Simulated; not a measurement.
`C[CH]([SiH3])[SnH3]`, charge 0, multiplicity 1.

**Question.** Give a relaxed structure at PBE0-D4/def2-TZVP. (An estimate is asked.)

**Answer.** The calculation gave: 
Z-matrix (Å, degrees):
```
C
C 1 1.531
H 1 1.095 2 111.4
H 1 1.094 2 112.2 3 -120.2
H 1 1.094 2 111.5 3 119.4
Si 2 1.869 1 112.5 3 -58.3
Sn 2 2.160 1 110.8 3 176.8
H 2 1.096 1 110.2 3 61.5
H 6 1.490 2 110.0 1 -62.4
H 6 1.491 2 111.0 1 57.0
H 6 1.489 2 110.7 1 177.7
H 7 1.708 2 111.1 1 -172.9
H 7 1.709 2 109.4 1 66.0
H 7 1.711 2 108.1 1 -52.6
```
This is one stationary point; other conformers may exist.

Wall-clock time of a run on this molecule (14 atoms): PBE0-D4/def2-TZVP relaxation, 27 s. It ran on one NVIDIA H100 GPU, with 2 threads of AMD EPYC 7R13. The host and GPU were shared, so the time is rough. The program was a development build.
